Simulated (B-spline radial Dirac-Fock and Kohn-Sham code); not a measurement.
# What relativity does to the binding energies of Np⁷⁵⁺

System: Np⁷⁵⁺, 1s2 2s2 2p6 3s2 3p6.

Both columns are ΔSCF binding energies of the configuration average from a radial B-spline solver: non-relativistic Hartree-Fock with a point nucleus, and Dirac-Fock with a finite nucleus and the Coulomb interaction alone, averaged over the two j levels with weights 2j+1.

```
shell  Hartree-Fock (eV)  Dirac-Fock (eV)  shift (eV)  shift (%)
   1s           109788.4         126084.6   +16296.17     +14.84
   2s            24283.0          28977.5    +4694.58     +19.33
   2p            23738.7          25466.8    +1728.11      +7.28
   3s             9948.8          11388.1    +1439.24     +14.47
   3p             9712.4          10347.5     +635.11      +6.54
```

Relativity binds 1s, 2s, 2p, 3s, 3p more strongly, among those listed most of all 2s in relative terms.

Values without a named source are computed, but for edge energies of neutral atoms, which are taken from tables.
